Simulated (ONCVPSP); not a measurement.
## How hard is this Ce ONCV potential?

Ce (Z = 58), optimised norm-conserving Vanderbilt (ONCV), made with ONCVPSP 4.0.1 (PBEsol, fully relativistic). Core [Kr] 4d10, reference 4f1 5s2 5p6 5d1 6s2. Waves: 5s+6s: rc 2.75 bohr, ncon 4, nbas 7, qcut 5.2 1/bohr, 2 projectors; 5p: rc 2.45 bohr, ncon 3, nbas 7, qcut 6 1/bohr, 2 projectors, debl 0.7 Ha; 5d: rc 2.85 bohr, ncon 4, nbas 8, qcut 3.3 1/bohr, 2 projectors, debl 3.6 Ha; 4f: rc 1.75 bohr, ncon 3, nbas 8, qcut 8.4 1/bohr, local. Local part: the f channel. Core correction: none.

Open shells are filled in proportion to 2j + 1.

In the p channel the program set the typed energies aside and used -0.822, 0.250 Ha (j = l + 1/2; the other j can differ).

Task: For each optimised wave give the share of its norm inside rc, the residual kinetic energy above qcut (Ha) and the cutoffs (Ha) for errors of 10, 1, 0.1 and 0.01 mHa per electron.

Result:

```
               wave  norm inside rc  residual KE  10 mHa  1 mHa  0.1 mHa  0.01 mHa
                 5s           0.981      8.3e-08     4.6    7.4      9.2      10.7
                 6s           0.116      1.9e-07     2.3    7.2      9.5      11.1
           5p j=3/2           0.865      1.2e-07     4.0    9.9     12.6      14.7
p projector 2 j=3/2           0.139      1.3e-07     3.8    9.9     12.8      15.1
           5p j=1/2           0.895      1.1e-07     4.1    8.9     12.4      14.5
p projector 2 j=1/2           0.141      1.4e-07     4.0    9.1     12.7      15.0
           5d j=5/2           0.546      1.1e-03     4.0    5.6     18.5      28.6
d projector 2 j=5/2           0.212      2.6e-01     7.6   24.3     36.5      41.1
           5d j=3/2           0.567      1.3e-03     4.1    5.8     22.4      29.0
d projector 2 j=3/2           0.213      2.8e-01     7.7   28.6     36.8      42.8
           4f j=7/2           0.866      2.3e-04    28.8   32.9     59.2     158.3
           4f j=5/2           0.871      2.4e-04    28.8   32.9     60.1     158.8
```

The occupied waves need 33 Ha and 60 Ha for 1 and 0.1 mHa. Note: ghosts flagged at negative energy: s at -182.4 eV, p3/2 at -10.4 eV, p1/2 at -5.8 eV; GHOST(+) flagged for d5/2 at 142.0 eV, d3/2 at 143.6 eV. A true bound ghost makes a file unfit for plane-wave use. 1 of 4 tests not solved or not reliable.

Time and hardware: the ONCVPSP run behind this took 6.7 s (wall time) on one thread (processor not recorded).
